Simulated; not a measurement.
All-electron atom: Db13+ in [Rn] 5f6 (the NIST ground configuration). Method: Dirac Kohn-Sham, PBEsol, spin-unpolarised, spherical densities, point nucleus; open shells fill j = l - 1/2 first; computed with a radial shooting solver on a logarithmic mesh with Libxc functionals. Some entries of the table are withheld. Estimate them.

orbital,occ.,eigenvalue (hartree),<r^2> (bohr^2)
1s1/2,2,-5954.413,0.0001743
2s1/2,2,-1181.092,0.002511
2p1/2,2,-1142.635,0.001672
2p3/2,4,-863.7712,0.002826
3s1/2,2,-317.5679,0.01644
3p1/2,2,-300.3566,0.01456
3p3/2,4,-233.8998,0.02057
3d3/2,4,-208.6452,0.01517
3d5/2,6,-196.4594,0.01671
4s1/2,2,-94.16414,0.07436
4p1/2,2,-86.18178,0.07304
4p3/2,4,-67.70517,0.09791
4d3/2,4,-55.68560,(1)
4d5/2,6,-52.52089,(2)
4f5/2,6,-36.71285,0.08910
4f7/2,8,-35.80636,0.09236
5s1/2,2,-29.80287,0.2923
5p1/2,2,(3),0.3074
5p3/2,4,(4),0.4052
5d3/2,4,-16.36512,0.4616
5d5/2,6,-15.58234,0.4952
6s1/2,2,-11.30304,1.104
6p1/2,2,-10.02361,1.229
5f5/2,6,-9.81780,0.6628
5f7/2,0,-9.65079,0.6842
6p3/2,4,-8.66069,1.577

Answer. 
(1) 4d3/2 <r^2> (bohr^2): 0.09411
(2) 4d5/2 <r^2> (bohr^2): 0.1014
(3) 5p1/2 eigenvalue (hartree): -26.40405
(4) 5p3/2 eigenvalue (hartree): -21.25893

Time and hardware: the calculation behind this took 0.27 s on one thread (processor not recorded).
